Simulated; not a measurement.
A set of 12 reactions (hydrogenolysis), with CCSD(T)/CBS values in kJ/mol:

```tsv
reaction	ΔE
`CCOCCF` + H₂ → `CCOCC` + H–F	-105.1
`C=C[Si](F)(F)Cl` + H₂ → `F[SiH](F)Cl` + `C=C`	-7.1
`NC([SiH3])S` + H₂ → `[SiH3]CS` + NH₃	-98.1
`C[Si](N)(O)F` + H₂ → `N[SiH](O)F` + CH₄	-16.6
`[F][Ga]([F])[Cl]` + H₂ → `[F][GaH][Cl]` + H–F	38.9
`CNCC=C=N` + H₂ → `C=C=N` + `CNC`	-49.7
`C/C=C\[NH][AlH2]` + H₂ → `C=CC` + `[NH2][AlH2]`	-65.2
`CC[SiH2][SnH3]` + H₂ → `C[SiH2][SnH3]` + CH₄	-76.1
`B/C(C)=C/C` + H₂ → `BC(=C)C` + CH₄	-57.3
`FC(F)(F)C[O][GaH2]` + H₂ → `CC(F)(F)F` + `[OH][GaH2]`	-114.8
`N[CH](F)[GeH3]` + H₂ → `F[CH2][GeH3]` + NH₃	-53.2
`FC(F)(F)C[O][GaH2]` + H₂ → `C[O][GaH2]` + `FC(F)F`	-22.8
```

Program: an electronic-structure code. Geometries: PBE0-D4/def2-TZVP. ΔE: electronic, gas phase. CCSD(T)/CBS is the MP2 limit (def2-TZVPP, def2-QZVPP) plus CCSD(T) − MP2 in def2-TZVPP, frozen cores. This one scheme is used for every species. Double bonds are as drawn, so ΔE can hold a change between cis and trans. Functionals use def2-TZVPP. def2 core potentials past Kr. For Ga, Ge, Sn outer-core shells are correlated without core-valence functions, which leaves a few kJ/mol of doubt a bond. Scalar relativity is left out up to krypton. Each species was taken in one conformer, which may not be the lowest.

Question: Give the mean, mean absolute and largest difference (level minus CCSD(T)/CBS, kJ/mol) for: PBE-D4, PBE0-D4, ωB97M-V, r2SCAN, PBE0, MP2/def2-TZVPP, SCS-MP2/def2-TZVPP, CCSD/def2-TZVPP, CCSD(T)/def2-TZVPP, HF/def2-QZVPP, MP2/def2-QZVPP, SCS-MP2/def2-QZVPP, HF/CBS(def2), CCSD/CBS(def2). (An estimate is asked.)

Answer: Computed: 
```json
{"level": "PBE-D4", "mean": "5.7", "mean absolute": "6.0", "largest": "16.0"}
{"level": "PBE0-D4", "mean": "1.5", "mean absolute": "3.0", "largest": "9.0"}
{"level": "ωB97M-V", "mean": "1.9", "mean absolute": "3.0", "largest": "9.7"}
{"level": "r2SCAN", "mean": "3.3", "mean absolute": "4.7", "largest": "12.1"}
{"level": "PBE0", "mean": "-3.5", "mean absolute": "4.7", "largest": "-9.1"}
{"level": "MP2/def2-TZVPP", "mean": "2.8", "mean absolute": "3.9", "largest": "11.3"}
{"level": "SCS-MP2/def2-TZVPP", "mean": "-0.4", "mean absolute": "3.1", "largest": "12.1"}
{"level": "CCSD/def2-TZVPP", "mean": "-3.9", "mean absolute": "5.0", "largest": "-7.2"}
{"level": "CCSD(T)/def2-TZVPP", "mean": "0.3", "mean absolute": "1.9", "largest": "6.9"}
{"level": "HF/def2-QZVPP", "mean": "-16.6", "mean absolute": "19.5", "largest": "-28.7"}
{"level": "MP2/def2-QZVPP", "mean": "2.5", "mean absolute": "4.1", "largest": "7.9"}
{"level": "SCS-MP2/def2-QZVPP", "mean": "-0.7", "mean absolute": "2.5", "largest": "9.2"}
{"level": "HF/CBS(def2)", "mean": "-16.6", "mean absolute": "19.6", "largest": "-28.7"}
{"level": "CCSD/CBS(def2)", "mean": "-4.3", "mean absolute": "4.3", "largest": "-6.2"}
```

The largest T1 diagnostic in the set is 0.015, for `C[O][GaH2]` (customary mark 0.02).

CCSD(T)/CBS is a level of theory with its own doubt, and the functionals carry their triple-zeta basis error, so these figures describe this set and don't rank the functionals.

Wall times of runs on species here (2 to 15 atoms): PBE-D4/def2-TZVPP single point (32 runs), 0.1 to 3.9 s each on 2 to 8 threads, plus one NVIDIA H100 GPU for one of the runs; B97M-V/def2-TZVPP single point (26 runs), 0.15 to 18 s each on 2 to 8 threads; wB97M-V/def2-TZVPP single point (32 runs), 0.15 to 19 s each on 2 to 8 threads, plus one NVIDIA H100 GPU for one of the runs; PBE0-D4/def2-TZVP relaxation (32 runs), 0.15 s to 2 min each on 2 to 8 threads, plus one NVIDIA H100 GPU for one of the runs; MP2/def2-QZVPP single point (21 runs), 3.3 to 44 s each on 2 to 8 threads, plus one NVIDIA H100 GPU for one of the runs; PBE0-D4/def2-TZVP vibrational analysis (26 runs), 0.15 s to 4.6 min each on 2 to 8 threads. They ran on various AMD EPYC, Arm Neoverse and Intel Xeon processors (where recorded). Some hosts and some GPUs were shared, and the program was a development build.
